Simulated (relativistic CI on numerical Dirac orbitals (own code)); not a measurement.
Radial Dirac CI calculation of Fr⁷⁰⁺.

Command:

```sh
python run_levels.py task.json out
```

Input:

```
atom Fr  Z=87  charge=70  electrons=17
nucleus A=223  rms_radius_fm=5.6951
hamiltonian dirac-coulomb  breit=on  qed=on  c_scale=1.25
orbitals kli  potential=per-configuration
slater_scale 1
correlation none
mixing on
grid step=0.006 r_max=2
scf mixing=0.4 start=previous max_iterations=150 tolerance=2e-08 node_fill=0.05
configurations
  [Ne] 3s2 3p5
  [Ne] 3s2 3p4 3d
end
```

Output:

```
SCF 1: [Ne] 3s2 3p5
 iter      energy (Ha)   residual   last orbital (Ha)
    1    -17644.261475   4.28e+00   -291.20184
    2    -17685.171109   2.49e+00   -301.56603
    3    -17704.376144   3.60e-02   -315.58714
    4    -17704.380403   1.05e-02   -315.55455
    5    -17704.381291   3.50e-04   -315.47057
    6    -17704.381278   2.59e-05   -315.47461
    7    -17704.381277   8.50e-07   -315.47485
    8    -17704.381277   1.55e-09   -315.47486
SCF 2: [Ne] 3s2 3p4 3d
 iter      energy (Ha)   residual   last orbital (Ha)
    1    -17685.458686   1.24e-02   -300.42582
    2    -17685.459704   7.48e-03   -300.44503
    3    -17685.460323   5.37e-04   -300.47883
    4    -17685.460297   1.65e-05   -300.48566
    5    -17685.460296   5.77e-06   -300.48592
    6    -17685.460297   9.26e-09   -300.48595
orbital energies (Ha): 1s -3755.7031  2s -843.2786  2p1/2 -823.0961  2p3/2 -760.9531  3s -339.7570  3p1/2 -331.8892  3p3/2 -315.4749
configuration averages (Ha): Dirac-Coulomb, Breit, QED
  3p5                         -17704.381277   15.532654   15.419478
  3p4 3d                      -17685.460297   15.361297   15.372949
levels: no., configuration, term, J, E (cm-1), weight
   1 3p5                    2P*  3/2              0.0  1.00
   2 3p4 3d                 4D   3/2        2251535.4  0.35
   3 3p4 3d                 4D   5/2        2312991.1  0.37
   4 3p4 3d                 4P   1/2        2332223.2  0.51
   5 3p4 3d                 2F   7/2        2344764.6  0.36
   6 3p4 3d                 2D   3/2        2544211.7  0.63
   7 3p4 3d                 2F   7/2        3121455.5  0.48
   8 3p4 3d                 4F   9/2        3140053.7  0.68
   9 3p4 3d                 2P   1/2        3248111.4  0.59
  10 3p4 3d                 2D   5/2        3430551.5  0.54
  11 3p4 3d                 2P   3/2        3496674.4  0.40
  12 3p4 3d                 2D   5/2        3548037.2  0.57
  13 3p5                    2P*  1/2        3555128.1  1.00
  14 3p4 3d                 4D   1/2        5682799.2  0.80
lowest total energy -17678.828610 Ha
end: converged
```

Against the reference input this run has: grid step 0.006, speed of light × 1.25, start potential previous. The reference run ends at -18389.382073 Ha with Breit and QED terms. With a changed speed of light or nuclear radius the levels are not those of the real ion, and the QED model is not rescaled.
